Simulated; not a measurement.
Ag4+, configuration [Kr] 4d7. Method: scalar-relativistic Kohn-Sham, LDA (Slater exchange, Perdew-Wang correlation), spin-polarised, spherical densities, finite nucleus; open shells are filled with parallel spins first (spin-orbit coupling, left out, can overturn this in heavy ions); Fermi nuclear charge, rms radius 4.5454 fm; computed with a radial shooting solver on a logarithmic mesh with Libxc functionals.

Local quantities along the radius. ELF = 1/(1 + alpha^2) is the electron localisation function; alpha = (tau - tau_W)/tau_unif compares the Pauli kinetic energy density with that of the uniform gas (summed over spins); -r V(r) is the screened charge that the Kohn-Sham potential of spin up presents (atomic units); 4 pi r^2 rho is in e/bohr. tau is taken from the large components.

r (bohr)    ELF    alpha  -r V(r)  4 pi r^2 rho
0.001395  0.999  0.02264    46.69         2.236
0.001802  0.999  0.02301    46.59         3.481
0.002346  0.999  0.02399    46.47         5.432
0.003055  0.999  0.02579    46.30         8.344
0.003977  0.999  0.02873    46.09         12.56
0.005138  0.999  0.03326    45.82         18.22
0.00669   0.998  0.04077    45.47         25.86
0.008711  0.997  0.05341    45.01         35.14
0.01134   0.994  0.07602    44.43         45.17
0.01465   0.986   0.1179    43.73         53.87
0.01908   0.958   0.2082    42.83         59.38
0.02484   0.855   0.4118    41.72         59.54
0.03209   0.594   0.8266    40.42         55.42
0.04179   0.343    1.385    38.82         51.76
0.05441   0.354    1.350    36.92         55.30
0.07085   0.589   0.8359    34.71         66.81
0.09153   0.752   0.5750    32.26         75.76
0.1192    0.697   0.6590    29.44         70.62
0.1552    0.398    1.230    26.37         55.75
0.2021    0.337    1.401    23.12         51.46
0.261     0.632   0.7624    19.89         59.55
0.3399    0.772   0.5428    16.68         56.36
0.4426    0.572   0.8652    13.79         34.38
0.5763    0.189    2.074    11.23         18.16
0.7444    0.497    1.006    9.107         17.57
0.9694    0.772   0.5429    7.272         17.30
1.262     0.677   0.6905    5.959         10.69
1.63      0.384    1.266    5.199         4.290
2.123     0.101    2.991    4.742         1.072
2.765     0.011    9.383    4.432        0.1559
3.6       0.000    46.99    4.209       0.01073

On this mesh the ELF has minima near r = 0.048, 0.18, 0.58 bohr, which separate the shells, and maxima near 0.10 (0.76), 0.34 (0.77), 0.97 (0.77).

Run time: the run behind this took 0.22 s of wall time on one thread (processor not recorded).
